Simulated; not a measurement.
The numbers below are computed, except where a source is named.
Ionisation ladder of neptunium, from Np LXXXIX to Np XCIII. Each ion is in the ground configuration listed by NIST, and IE = E(next ion) - E(this ion), with E = 0 for the bare nucleus. Level of theory: scalar-relativistic Kohn-Sham, PBE, spin-polarised, spherical densities, finite nucleus; open shells are filled with parallel spins first (spin-orbit coupling, left out, can overturn this in heavy ions); Fermi nuclear charge, rms radius 5.7436 fm (a radial shooting solver on a logarithmic mesh with Libxc functionals).

species    configuration  E (hartree)  IE, Delta-SCF (eV)  -e(HOMO) (eV)   HOMO  IE, NIST (eV)    kind  error (eV)
Np LXXXIX   [He] 2s2 2p1  -13430.9340               29278          29072  2p up          32500  theory     -3221.7
Np XC           [He] 2s2  -12354.9756               33363          33190     2s          33300  theory       +63.4
Np XCI          [He] 2s1  -11128.8934               33824          33646  2s up          33722  theory      +102.3
Np XCII             [He]   -9885.8661              133524         132812     1s         132911  theory      +613.2
Np XCIII             1s1   -4978.9425              135484         134765  1s up         135202  theory      +281.9

Reference values: NIST Atomic Spectra Database (exp. = measured, semi-emp. = semi-empirical, theory = theoretical value adopted there). Errors are taken from the NIST values before rounding. The ionisation energy per charge of the ion left behind rises most, in proportion, at Np XCII ([He]), from 371.70 to 1451.3 eV. Open shells are spherical and high-spin; term and fine-structure splittings are not resolved. Spin-orbit splitting is averaged out at the scalar-relativistic level.

Time and hardware: 5 timed runs behind this took 0.03 to 0.06 s of wall time each (median 0.06 s), on one thread (processor not recorded).
